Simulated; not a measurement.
Coulomb parameter of the 6d shell of the dubnium ion Db+ in the model configuration [Rn] 5f14 6d0.5 7s2 7p1.5, as a second difference U = [E(n + 0.25) + E(n - 0.25) - 2 E(n)] / (0.25)^2 with all orbitals relaxed. "Bare": the charge of the atom changes with n. "Screened": the 7p shell takes up the change at fixed total charge, which measures U(6d,6d) + U(7p,7p) - 2 U(6d,7p). Calculated with a radial shooting solver on a logarithmic mesh with Libxc functionals: Dirac Kohn-Sham, PBE, spin-unpolarised, spherical densities, finite nucleus; open shells are shared between the two j in proportion to 2j + 1; Fermi nuclear charge, rms radius 5.96 fm (estimated from 0.836 A^(1/3) + 0.57 fm). Estimate both.

Answer. U(bare) = 8.859 eV, U(screened by 7p) = 1.256 eV.

Cost: 5 timed runs behind this took 0.26 to 0.27 s of wall time each (median 0.26 s), on one thread (processor not recorded).
